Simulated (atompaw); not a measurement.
## Pseudopotential generation for lanthanum: PAW (atompaw), PBE, scalar-relativistic.

La (Z = 57), PAW, made with atompaw 4.2.0.5 (PBE, scalar-relativistic). Core [Kr] 4d10, reference 4f0 5s2 5p6 5d1 6s2 6p0. Waves: 5s (bound): rc 2.05 bohr; 6s (bound): rc 3.00 bohr; 5p (bound): rc 2.10 bohr; 6p (bound, empty): rc 3.00 bohr; 5d (bound): rc 3.00 bohr; 5d channel at 1.25 Ry: rc 3.00 bohr; 4f (bound, empty): rc 1.40 bohr; 4f channel at 3.2 Ry: rc 1.40 bohr. Local part: bessel scheme, radius 2.45 bohr. Core correction: smooth core density matched at 1.65 bohr. Augmentation charge: besselshape compensation charge, radius 2.95 bohr; PAW radius 3.00 bohr; waves and projectors: modrrkj vanderbiltortho.

Results:

```json
{
  "Cutoffs needed": "12 Ry and 21 Ry (the cutoffs (Ry, on a coarse ladder) from which the occupation-weighted sum of valence levels, in a spherical-Bessel basis at the reference potential, stays within 10 and 1 mRy of its value at 400 Ry) The cutoffs count occupied waves only; the empty 4f level needs 55 Ry at the loose tolerance.",
  "Ghost test": "no extra level below or beside the all-electron valence levels (s, p, d, f tested) (spherical-Bessel basis up to 400 Ry, 20 bohr box)",
  "Lowest eigenvalue of the overlap operator": "0.61 (s channel)",
  "Overlap eigenvalues printed by atompaw (projector basis)": "0.429, 0.532, 0.815, 1.09, 8.43, 8.61, 21.2, 251",
  "Share of each valence orbital outside the PAW sphere": "5s 1 %, 6s 85 %, 5p 5 %, 6p 95 %, 5d 42 %, 4f 2 %"
}
```

Generation and tests took about 20 s on one core of a shared server CPU.
